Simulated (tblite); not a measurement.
Species: C₆H₇FSSi.
Atom-mapped SMILES: `[CH:1]#[C:2][C@@H:3]1[CH2:4][Si@@H:5]([F:6])[CH2:7][C:8]1=[S:9]` (hydrogens: H10 on C1; H11 on C3; H12, H13 on C4; H14 on Si5; H15, H16 on C7)

A start from a force field or distance geometry was refined with tblite 0.8.0, GFN2-xTB geometry optimisation, gas phase. Values at the start:

| coordinate | start |
| --- | --- |
| C1≡C2 | 1.217 Å |
| C1–H10 | 1.062 Å |
| C2–C3 | 1.459 Å |
| C3–C4 | 1.559 Å |
| C3–C8 | 1.534 Å |
| C3–H11 | 1.096 Å |
| C4–Si5 | 1.903 Å |
| C4–H12 | 1.087 Å |
| C4–H13 | 1.090 Å |
| Si5–F6 | 1.608 Å |
| Si5–C7 | 1.875 Å |
| Si5–H14 | 1.478 Å |
| C7–C8 | 1.525 Å |
| C7–H15 | 1.099 Å |
| C7–H16 | 1.092 Å |
| C8=S9 | 1.686 Å |
| C2–C3–C4 | 111.2° |
| C2–C3–C8 | 110.4° |
| C3–C4–Si5 | 105.6° |
| C3–C8–C7 | 117.1° |
| C4–C3–C8 | 106.4° |
| C4–Si5–F6 | 108.4° |
| C4–Si5–C7 | 95.6° |
| C7–C8–S9 | 120.9° |
| C2–C3–C4–Si5 | -87° |
| C2–C3–C8–C7 | 87° |
| C4–Si5–C7–C8 | 4° |
| Si5–C7–C8–S9 | -165° |

How do these coordinates change at the GFN2-xTB level?

```json
{"coordinate": "C8=S9", "GFN2-xTB (Å or °)": "1.619", "change": "-0.067"}
{"coordinate": "C7–C8", "GFN2-xTB (Å or °)": "1.490", "change": "-0.035"}
{"coordinate": "Si5–C7", "GFN2-xTB (Å or °)": "1.907", "change": "+0.032"}
{"coordinate": "Si5–H14", "GFN2-xTB (Å or °)": "1.449", "change": "-0.029"}
{"coordinate": "C3–C8", "GFN2-xTB (Å or °)": "1.510", "change": "-0.024"}
{"coordinate": "C1≡C2", "GFN2-xTB (Å or °)": "1.197", "change": "-0.020"}
{"coordinate": "C3–C4", "GFN2-xTB (Å or °)": "1.543", "change": "-0.016"}
{"coordinate": "C1–H10", "GFN2-xTB (Å or °)": "1.049", "change": "-0.013"}
{"coordinate": "C2–C3", "GFN2-xTB (Å or °)": "1.452", "change": "-0.007"}
{"coordinate": "Si5–F6", "GFN2-xTB (Å or °)": "1.615", "change": "+0.007"}
{"coordinate": "C7–H15", "GFN2-xTB (Å or °)": "1.092", "change": "-0.007"}
{"coordinate": "C4–H12", "GFN2-xTB (Å or °)": "1.092", "change": "+0.005"}
{"coordinate": "C7–H16", "GFN2-xTB (Å or °)": "1.089", "change": "-0.003"}
{"coordinate": "C4–Si5", "GFN2-xTB (Å or °)": "1.901", "change": "-0.002"}
{"coordinate": "C4–H13", "GFN2-xTB (Å or °)": "1.088", "change": "-0.002"}
{"coordinate": "C3–H11", "GFN2-xTB (Å or °)": "1.095", "change": "-0.001"}
{"coordinate": "C3–C8–C7", "GFN2-xTB (Å or °)": "112.6", "change": "-4.5"}
{"coordinate": "C7–C8–S9", "GFN2-xTB (Å or °)": "124.3", "change": "+3.4"}
{"coordinate": "C2–C3–C8", "GFN2-xTB (Å or °)": "107.8", "change": "-2.6"}
{"coordinate": "C4–Si5–F6", "GFN2-xTB (Å or °)": "110.4", "change": "+2.0"}
{"coordinate": "C4–Si5–C7", "GFN2-xTB (Å or °)": "93.9", "change": "-1.7"}
{"coordinate": "C4–C3–C8", "GFN2-xTB (Å or °)": "107.7", "change": "+1.3"}
{"coordinate": "C2–C3–C4", "GFN2-xTB (Å or °)": "110.0", "change": "-1.2"}
{"coordinate": "C3–C4–Si5", "GFN2-xTB (Å or °)": "104.5", "change": "-1.1"}
{"coordinate": "Si5–C7–C8–S9", "GFN2-xTB (Å or °)": "-147", "change": "+18"}
{"coordinate": "C2–C3–C8–C7", "GFN2-xTB (Å or °)": "73", "change": "-14"}
{"coordinate": "C4–Si5–C7–C8", "GFN2-xTB (Å or °)": "-7", "change": "-11"}
{"coordinate": "C2–C3–C4–Si5", "GFN2-xTB (Å or °)": "-82", "change": "+5"}
```

The energy falls by 0.284 eV over 87 L-BFGS steps, the largest force on an atom goes from 2.27 to 0.009 eV/Å, and the atoms move by 0.251 Å rms after alignment. The bond that changes most is C8=S9 (thiocarbonyl carbon to thiocarbonyl sulfur), which shortens by 0.067 Å. Bonds longer at the end by more than 0.005 Å: 3 of 16; shorter: 9. Among the dihedrals that turn most is H16–C7–C8–S9, from -44° to -20°. Rotational constants go from 1498, 921.8, 659.2 to 1454, 999.8, 703.3 MHz.

Its GFN2-xTB frequencies are all real (lowest 44 cm⁻¹). The numbers are those of one conformer.

All values are computed, not measured.

Wall times with 16 atoms in the input: GFN2-xTB harmonic vibrations run, 1.2 s; GFN2-xTB geometry optimisation, 1.2 s. They ran on one thread of Arm Neoverse N1. This isn't a like-for-like benchmark. The hosts were shared with other jobs, which can slow a run.
